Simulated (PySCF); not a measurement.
CH4ClFGeO

CH4ClFGeO is a small molecule, neutral, singlet. The structure, one conformer, was relaxed in the gas phase by PBE0-D3(BJ)/def2-SVP. No frequency run checks that it is a minimum.

SMILES: [CH3][Ge]([OH])([F])[Cl]

```
atom   x (Å)   y (Å)   z (Å)
 Ge1   0.431  -0.403   0.017
  C2  -0.550   1.231  -0.154
  O3  -0.649  -1.782   0.064
  F4   1.502  -0.630  -1.330
 Cl5   1.719  -0.443   1.738
  H6  -1.312   1.282   0.636
  H7   0.135   2.083  -0.060
  H8  -1.039   1.257  -1.138
  H9  -0.193  -2.618   0.219
```

Shieldings: GIAO PBE0/pcSseg-2. Shifts are against computed references at the same level: C TMS (σ 184.1 ppm), H TMS (σ 31.24 ppm). Core levels by delta-SCF with SCAN, pcX-2 on the ionised atom and pcseg-1 elsewhere, spin-free X2C (2p3/2 is the spin-free 2p value less a third of a first-order spin-orbit splitting); from the vacuum level, for chosen atoms.

Question: Give the shieldings and core levels atom by atom.

Answer: 
| atoms | bonded to | σ (ppm) | δ (ppm) | core level (eV) |
| --- | --- | --- | --- | --- |
| Ge1 | 1 C + 1 Cl + 1 F + 1 O | 1265.2 | - | - |
| C2 | 1 Ge + 3 H | 183.2 | 0.9 | 1s 291.46 |
| O3 | 1 Ge + 1 H | 252.4 | - | 1s 538.82 |
| F4 | 1 Ge | 309.8 | - | 1s 691.56 |
| Cl5 | 1 Ge | 867.0 | - | 2p3/2 205.98 |
| H6 H7 H8 | 1 C | 30.37 | 0.87 | - |
| H9 | 1 O | 29.29 | 1.96 | - |

Values are those of this one static structure, with the three H of a rotating XH3 group averaged; atoms that internal rotation interchanges would show their mean in an NMR spectrum.

Question: By CAM-B3LYP/def2-SVPD (TDDFT singlets, Tamm-Dancoff triplets, ionisation by delta-SCF), where does absorption start, and what does vertical ionisation take?

Answer: The lowest singlet lies at 7.52 eV (f 0.030), the strongest of the first 6 at 8.69 eV (f 0.178), the lowest triplet at 6.99 eV; vertical ionisation takes 11.84 eV.

Shieldings and excitations lack spin-orbit coupling, which matters at and next to atoms heavier than Zn.

Run times: 3 timed runs behind this (inputs of 9 atoms) took 24 s to 2.7 min of wall time each, on one thread of Arm Neoverse V1. For example: PBE0/pcSseg-2 NMR shielding, 72 s; TDDFT CAM-B3LYP/def2-SVPD, 2.7 min. The times give a sense of scale, and aren't a controlled comparison. The hosts were shared with other jobs, which can slow a run.
